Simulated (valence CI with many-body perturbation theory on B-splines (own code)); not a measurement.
## Forbidden lines of Cf16+

Computed by configuration interaction combined with many-body perturbation theory (CI+MBPT): four valence electrons over a frozen Dirac-Fock core [Xe] 4f14 5d10, radial functions for each j: 7 s, 7 p, 7 d, 7 f, 4 g, 2 h, with the one-electron correlation potential Σ1 (screened to all orders), the two-electron term Σ2, the three-electron term Σ3, Breit, model QED; selected single and double excitations, second order for the rest, scaled by the run's own slope (own B-spline code, finite nucleus).

No measured spectrum was set against this ion. As an estimate, terms of the open shell hold to a few per cent of their energy, and close levels can change places; configurations with another count of f electrons can be misplaced by thousands of cm⁻¹. Among the levels kept, up to 270 cm⁻¹ of a level comes from second order outside the variational space, and about a tenth of that is noise between levels of different J, which matters for small intervals.

Lines 51 to 100 of 119 in falling wavelength, among levels below 470110 cm⁻¹, chosen from the decays that carry over 1 % of a level's rate. Wavelengths and rates use the calculated energies, so an error of 2000 cm⁻¹ moves a line at 598.0 Å by 1.2 % and its rate by three times that or more. Electric multipoles are in the length gauge, E1 and E2 with the static RPA response of the core. S is in atomic units (e²a₀⁴ for E2 and M2, e²a₀⁶ for E3), for M1 in squared Bohr magnetons. Weak lines are less certain than strong ones. Lines between different terms over intervals too small for the method are left out, as are lines whose strength nearly cancels.

Levels are named by their leading jj configuration (3d3/2^4 stands for four electrons in 3d with j = 3/2), which in mixed levels can hold well under half, so a name can repeat and another be missing.

```csv
λ vac (Å),Upper,Lower,Type,A (s⁻¹),S (a.u.)
598.0,(6s^2 6p1/2 6p3/2) J=1,(5f5/2^2 6s^2) J=0,M1,6.19e+03,1.47e-01
581.9,(5f5/2 6s^2 6p3/2) J=1,(5f5/2 5f7/2 6s^2) J=1,E2,2.37e+03,4.23e-01
581.8,(5f5/2 6s^2 6p3/2) J=3,(5f5/2 5f7/2 6s^2) J=4,E2,1.12e+03,4.68e-01
560.0,(5f5/2 6s^2 6p3/2) J=1,(5f5/2 5f7/2 6s^2) J=2,E2,1.45e+03,2.14e-01
557.8,(6s^2 6p1/2 6p3/2) J=2,(5f5/2^2 6s^2) J=0,E2,1.23e+03,2.98e-01
554.8,(5f5/2 6s^2 6p3/2) J=2,(5f5/2 5f7/2 6s^2) J=3,E2,1.15e+03,2.71e-01
553.7,(6s^2 6p1/2 6p3/2) J=1,(5f5/2 5f7/2 6s^2) J=3,E2,1.27e+03,1.77e-01
553.2,(5f5/2 6s^2 6p3/2) J=4,(5f5/2 5f7/2 6s^2) J=6,E2,4.83e+03,2.01e+00
548.8,(5f5/2 6s^2 6p3/2) J=4,(5f5/2 5f7/2 6s^2) J=4,M1,2.35e+03,1.30e-01
547.8,(5f7/2 6s^2 6p3/2) J=3,(5f7/2^2 6s^2) J=4,E2,4.02e+03,1.24e+00
542.2,(5f5/2 6s^2 6p3/2) J=3,(5f5/2 5f7/2 6s^2) J=5,E2,4.22e+03,1.24e+00
532.1,(6s^2 6p1/2 6p3/2) J=2,(5f5/2 5f7/2 6s^2) J=4,E2,1.48e+03,2.81e-01
531.2,(5f5/2 6s^2 6p3/2) J=3,(5f7/2 6s^2 6p1/2) J=4,E2,1.95e+03,5.15e-01
528.8,(5f5/2 6s^2 6p3/2) J=3,(5f5/2^2 6s^2) J=2,M1,7.70e+03,2.95e-01
522.9,(5f5/2 6s^2 6p3/2) J=2,(5f7/2 6s^2 6p1/2) J=3,E2,1.98e+03,3.46e-01
522.9,(5f5/2 6s^2 6p3/2) J=2,(5f7/2 6s^2 6p1/2) J=3,M1,1.41e+03,3.74e-02
521.9,(6s^2 6p1/2 6p3/2) J=1,(5f7/2 6s^2 6p1/2) J=3,E2,9.29e+03,9.64e-01
521.5,(5f5/2 6s^2 6p3/2) J=1,(5f5/2 5f7/2 6s^2) J=3,E2,1.57e+03,1.62e-01
521.1,(5f5/2 6s^2 6p3/2) J=2,(5f7/2 6s^2 6p1/2) J=4,E2,4.50e+03,7.71e-01
519.1,(6s^2 6p1/2 6p3/2) J=2,(5f5/2 5f7/2 6s^2) J=3,E2,3.66e+03,6.15e-01
519.1,(6s^2 6p1/2 6p3/2) J=2,(5f5/2 5f7/2 6s^2) J=3,M1,9.32e+02,2.42e-02
518.8,(5f5/2 6s^2 6p3/2) J=2,(5f5/2^2 6s^2) J=2,M1,9.10e+03,2.36e-01
513.4,(5f5/2 6s^2 6p3/2) J=4,(5f5/2 5f7/2 6s^2) J=5,E2,1.89e+03,5.42e-01
507.3,(5f7/2 6s^2 6p3/2) J=3,(5f5/2 5f7/2 6s^2) J=4,M1,6.59e+03,2.23e-01
507.3,(5f7/2 6s^2 6p3/2) J=3,(5f5/2 5f7/2 6s^2) J=4,E2,6.03e+03,1.27e+00
506.7,(5f7/2 6s^2 6p3/2) J=5,(5f5/2 5f7/2 6s^2) J=6,E2,5.76e+03,1.89e+00
505.3,(5f5/2 6s^2 6p3/2) J=4,(5f7/2 6s^2 6p1/2) J=3,M1,5.24e+03,2.26e-01
503.6,(5f5/2 6s^2 6p3/2) J=4,(5f7/2 6s^2 6p1/2) J=4,M1,4.30e+03,1.83e-01
503.6,(5f5/2 6s^2 6p3/2) J=4,(5f7/2 6s^2 6p1/2) J=4,E2,2.12e+03,5.52e-01
503.1,(5f7/2 6s^2 6p3/2) J=5,(5f5/2 5f7/2 6s^2) J=4,M1,2.76e+04,1.43e+00
501.5,(5f5/2 6s^2 6p3/2) J=4,(5f5/2^2 6s^2) J=2,E2,2.65e+03,6.76e-01
495.5,(5f7/2 6s^2 6p3/2) J=3,(5f5/2 5f7/2 6s^2) J=3,M1,8.61e+03,2.72e-01
491.0,(6s^2 6p1/2 6p3/2) J=2,(5f7/2 6s^2 6p1/2) J=3,M1,7.45e+03,1.63e-01
489.5,(5f5/2 6s^2 6p3/2) J=1,(5f5/2^2 6s^2) J=2,M1,1.83e+04,2.39e-01
489.5,(5f5/2 6s^2 6p3/2) J=1,(5f5/2^2 6s^2) J=2,E2,5.64e+03,4.25e-01
487.4,(6s^2 6p1/2 6p3/2) J=2,(5f5/2^2 6s^2) J=2,M1,4.80e+03,1.03e-01
487.4,(6s^2 6p1/2 6p3/2) J=2,(5f5/2^2 6s^2) J=2,E2,1.07e+03,1.31e-01
485.3,(5f5/2 6s^2 6p3/2) J=3,(5f5/2 6s^2 6p1/2) J=2,M1,2.53e+04,7.51e-01
485.3,(5f5/2 6s^2 6p3/2) J=3,(5f5/2 6s^2 6p1/2) J=2,E2,8.47e+03,1.42e+00
482.5,(5f5/2 6s^2 6p3/2) J=2,(5f5/2^2 6s^2) J=4,E2,1.27e+03,1.48e-01
482.5,(5f5/2 6s^2 6p3/2) J=2,(6s^2 6p1/2^2) J=0,E2,5.37e+03,6.27e-01
481.6,(6s^2 6p1/2 6p3/2) J=1,(6s^2 6p1/2^2) J=0,M1,9.18e+04,1.14e+00
476.9,(5f7/2 6s^2 6p3/2) J=3,(5f5/2 5f7/2 6s^2) J=5,E2,1.86e+03,2.87e-01
476.8,(5f5/2 6s^2 6p3/2) J=2,(5f5/2 6s^2 6p1/2) J=2,M1,3.01e+04,6.05e-01
476.8,(5f5/2 6s^2 6p3/2) J=2,(5f5/2 6s^2 6p1/2) J=2,E2,1.18e+03,1.30e-01
476.0,(6s^2 6p1/2 6p3/2) J=1,(5f5/2 6s^2 6p1/2) J=2,E2,1.89e+03,1.24e-01
474.1,(5f5/2 6s^2 6p3/2) J=3,(5f5/2 6s^2 6p1/2) J=3,M1,4.45e+04,1.23e+00
474.1,(5f5/2 6s^2 6p3/2) J=3,(5f5/2 6s^2 6p1/2) J=3,E2,1.39e+04,2.08e+00
469.8,(5f7/2 6s^2 6p3/2) J=3,(5f7/2 6s^2 6p1/2) J=3,M1,5.10e+04,1.37e+00
469.8,(5f7/2 6s^2 6p3/2) J=3,(5f7/2 6s^2 6p1/2) J=3,E2,5.10e+03,7.30e-01
```

Cost: the run behind this took 5.9 min of wall time on one thread of Intel Xeon at 2.3 GHz. The host was shared with other jobs.
